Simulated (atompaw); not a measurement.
Pseudopotential generation for Si (Z = 14): PAW (atompaw), PBE, scalar-relativistic.

Input for atompaw 4.2.0.5:

```
Si 14
GGA-PBE scalarrelativistic loggrid 1500 logderivrange -3 5 201
3 3 0 0 0 0
3 1 2
0 0 0
c
c
v
c
v
1
1.45 1.35 1.25 1.35
y
1.9
n
y
2.05
n
custom rrkj gramschmidtortho sinc
2 0 troulliermartins
1.45
1.45
1.45
1.45
PWSCFOUT
UPFDX 0.0125d0 UPFXMIN -7.d0 UPFZMESH 14.d0
END
```

Command:

```bash
atompaw < Si.input > Si.log
```

The program printed (summary file):

```
Completed calculations for Si (AE)

 Exchange-correlation type: GGA, Perdew-Burke-Ernzerhof

 Radial integration grid is logarithmic
 r0 =   5.6515946E-04 h =   7.9122324E-03   n =      1500 rmax =   8.0000000E+01

 Scalar relativistic calculation

 AEatom converged in  30 iterations
   nz     =  14.00
   delta  =       2.219708682931E-17

 All Electron Orbital energies:
  n  l      occupancy      energy
  1  0      2.0000000E+00 -1.3126400E+02
  2  0      2.0000000E+00 -1.0253096E+01
  3  0      2.0000000E+00 -7.9472925E-01
  2  1      6.0000000E+00 -7.0234712E+00
  3  1      2.0000000E+00 -2.9996295E-01

 Total energy
   Total                    :     -579.67368138932841

 ---
 Completed calculations for Si (SC)

 Exchange-correlation type: GGA, Perdew-Burke-Ernzerhof

 Radial integration grid is logarithmic
 r0 =   5.6515946E-04 h =   7.9122324E-03   n =      1500 rmax =   8.0000000E+01

 Scalar relativistic calculation

 SCatom converged in   1 iterations
   nz     =  14.00
   delta  =       1.698796654953E-18

 Valence Electron Orbital energies:
  n  l      occupancy      energy
   3  0      2.0000000E+00 -7.9472925E-01
   3  1      2.0000000E+00 -2.9996295E-01

 Total energy
   Total                    :     -579.67368138939037
   Valence                  :      -46.32758577969085

 PAW parameters:
       lmax =            1
         rc =    1.4594460495643602
        irc =          994
   rc_shape =    1.3590939610589852
    rc_vloc =    1.2556604757997705
    rc_core =    1.3590939610589852
   Vloc: Norm-conserving Troullier-Martins with l= 2;e=   0.0000E+00
   Projector type: RRKJ pseudization + Gram-Schmidt ortho.
   Sinc^2 compensation charge shape zeroed at   1.3591E+00

 Number of basis functions     4
 No.   n  nodes  l      Energy         Cp coeff         Occ
  1    3    2    0   -0.7947292E+00  0.1000000E+01  0.2000000E+01
  2  999    3    0    0.1900000E+01  0.2091862E-01  0.0000000E+00
  3    3    1    1   -0.2999630E+00  0.1000000E+01  0.2000000E+01
  4  999    2    1    0.2050000E+01  0.1895484E-01  0.0000000E+00

 Eigenvalues of overlap operator (in the basis of projectors):
    1        2.47877886E+00
    2        5.05623252E+00
    3        1.32309482E+01
    4        4.64363468E+01

 Orbital leakage outside PAW augmentation regions
   orb  is_core?  %out_of_sphere
   1 0    T           0.00
   2 0    T           0.45
   3 0    F          80.79
   2 1    T           0.76
   3 1    F          90.06

 Summary of PAW energies
   Total valence energy     :    -46.32757507034734
   Smooth energy            :     12.54024259472294
   One center               :    -58.86781766507028
   Smooth kinetic           :      2.60918654464355
   Vloc energy              :     -0.14570905068531
   Smooth exch-corr         :     -3.06313743327417
   One-center xc            :    -38.23420743402976
```

Note: ghost states, extra bound levels that the all-electron valence spectrum of the same l lacks: s at -61.6 eV, p at -24.4 eV. A true bound ghost makes a file unfit for plane-wave use.

The run took about 1.9 s on one core of a shared server CPU.
